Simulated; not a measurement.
Values are calculated unless marked as measured or tabulated.
Question: Coulomb parameter of the 5f shell of the berkelium ion Bk3+ in the model configuration [Rn] 5f7 6d1, as a second difference U = [E(n + 0.25) + E(n - 0.25) - 2 E(n)] / (0.25)^2 with all orbitals relaxed. "Bare": the charge of the atom changes with n. "Screened": the 6d shell takes up the change at fixed total charge, which measures U(5f,5f) + U(6d,6d) - 2 U(5f,6d). Code: a radial shooting solver on a logarithmic mesh with Libxc functionals. Model: scalar-relativistic Kohn-Sham, r2SCAN, spin-unpolarised, spherical densities, finite nucleus; meta-GGA in the generalised Kohn-Sham scheme; Fermi nuclear charge, rms radius 5.82 fm (estimated from 0.836 A^(1/3) + 0.57 fm). Estimate both.

Answer: U(bare) = 15.380 eV, U(screened by 6d) = 2.808 eV, against the Slater integral F0(5f,5f) = 22.034 eV with frozen orbitals.

Time and hardware: 5 timed runs behind this needed 0.14 to 0.16 s of wall time each (median 0.15 s), on one thread (processor not recorded).
